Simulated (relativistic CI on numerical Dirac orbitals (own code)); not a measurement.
Fl³⁹⁺: q coefficients and field-shift factors

Calculated at this level of theory: Dirac-Coulomb-Breit CI, KLI orbitals optimised for each configuration, derivatives by finite differences, unscaled Slater integrals, QED left out (own radial code, finite nucleus).

CI space (outside the closed core [Kr] 4d10 4f14): 5s2 5p6 5d7, 5s2 5p6 5d6 5f, 5s2 5p5 5d8, 5s2 5p4 5d9, 5s2 5p6 5d6 6s, 5s 5p6 5d8, 5s2 5p6 5d5 6s2, 5p6 5d9. Levels of other configurations are missing.

With x = (α/α₀)² − 1 an excitation energy changes as ω = ω₀ + qx; K = 2q/ω₀ is the relative enhancement. Terms are leading LS components, so labels can repeat. The field-shift factor is F = δν/δ⟨r²⟩ for the transition from the lowest level.

Lowest level 5s2 5p6 5d7 4F_9/2.

```
                  Level  ω₀ (cm⁻¹)   q (cm⁻¹)        K  F (GHz/fm²)
     5s2 5p6 5d7 2P_3/2      31213      876.7   0.0562        0.649
     5s2 5p6 5d7 2D_5/2      53083       3772    0.142         5.87
     5s2 5p6 5d7 4F_7/2     333140     350800     2.11          164
     5s2 5p6 5d7 4F_9/2     353882     348300     1.97          164
     5s2 5p6 5d7 4P_3/2     358153     350800     1.96          170
     5s2 5p6 5d7 4P_5/2     365782     352900     1.93          171
     5s2 5p6 5d7 2P_1/2     367914     351300     1.91          161
    5s2 5p6 5d7 2H_11/2     380189     348300     1.83          168
     5s2 5p6 5d7 2F_7/2     396605     351200     1.77          173
     5s2 5p6 5d7 2F_5/2     404051     347400     1.72          175
     5s2 5p6 5d7 2D_3/2     453879     350900     1.55          178
     5s2 5p6 5d7 4F_5/2     686478     700300     2.04          328
     5s2 5p6 5d7 4P_3/2     697177     702200     2.01          327
     5s2 5p6 5d7 4P_1/2     713458     702800     1.97          324
     5s2 5p6 5d7 2H_9/2     716344     699300     1.95          333
     5s2 5p6 5d7 2G_7/2     721120     697700     1.93          332
     5s2 5p6 5d7 2D_5/2     787487     702000     1.78          336
     5s2 5p6 5d7 2D_3/2    1059787  1.053e+06     1.99          489
 5s2 5p6 5d6 5f 4G°_9/2    1693413      23440   0.0277          358
 5s2 5p6 5d6 5f 4F°_7/2    1706107      39000   0.0457          365
5s2 5p6 5d6 5f 4H°_11/2    1714445       1315  0.00153          355
 5s2 5p6 5d6 5f 4D°_5/2    1720335      35180   0.0409          364
 5s2 5p6 5d6 5f 4D°_1/2    1723772      47750   0.0554          368
```

At this charge energies of transitions that change n are usually good to better than 1 %, and those within a shell (Δn = 0) to a few per cent. Terms inside the open d or f shell come out 10 to 20 % too wide with unscaled integrals.
